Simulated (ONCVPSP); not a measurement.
## LDA (Perdew-Zunger) ONCV dataset for Ra (Z = 88), scalar-relativistic all-electron reference.

ONCVPSP 4.0.1 input, shortened (lines: element, Z, core and valence counts, functional; n l f; lmax; l rc ep ncon nbas qcut; lloc lpopt rc5 dvloc0; l nproj debl; icmod fcfact rcfact), LDA (Perdew-Zunger), scalar-relativistic:

```
  Ra 88.00   13    3        3      upf
    1    0    2.00
    2    0    2.00
    2    1    6.00
    3    0    2.00
    3    1    6.00
    3    2   10.00
    4    0    2.00
    4    1    6.00
    4    2   10.00
    4    3   14.00
    5    0    2.00
    5    1    6.00
    5    2   10.00
    6    0    2.00
    6    1    6.00
    7    0    2.00
    2
    0    2.25    0.00    3    7    4.40
    1    2.35    0.00    3    7    3.90
    2    2.50    0.06    4    9    3.80
    4    5    1.85    0.00
    0    4    2.80
    1    3    4.00
    2    2    3.30
    3    3.00    1.10
```

In the d channel the program set the typed energies aside and used 0.050, 3.350 Ha.

Poles of the logarithmic derivatives, all-electron (AE) and pseudo (PS). s: poles at -0.8, 4.9 (AE) and -0.8, 4.9 (PS) Ha. p: poles at 0.2 (AE) and 0.2 (PS) Ha. d: poles at -2.5, 1.4 (AE) and 1.4 (PS) Ha. Test radii: s 2.28, p 2.38, d 2.54 bohr.

- Cutoffs needed: 7.8 Ha and 20 Ha (the cutoffs (Ha) at which the residual kinetic energy of the hardest occupied pseudo-wave falls to 1 and 0.1 mHa per electron) The cutoffs count occupied waves only; projector 3 of the p channel, the hardest unoccupied one, needs 34 Ha at the loose tolerance.
- Ghost test: no bound ghost flagged; GHOST(+) flagged for s at 210.3 eV, p at 247.7 eV
- Largest excitation error: -3.2 meV (all-electron minus pseudo) for 6s2 6p6 7s0, out of 4 test configurations
- rms error of d²Exc/dni dnj: 6.00 mHa without and 3.52 mHa with the model core

Time and hardware: the ONCVPSP run behind this took 6.1 s of wall time on one thread (processor not recorded).
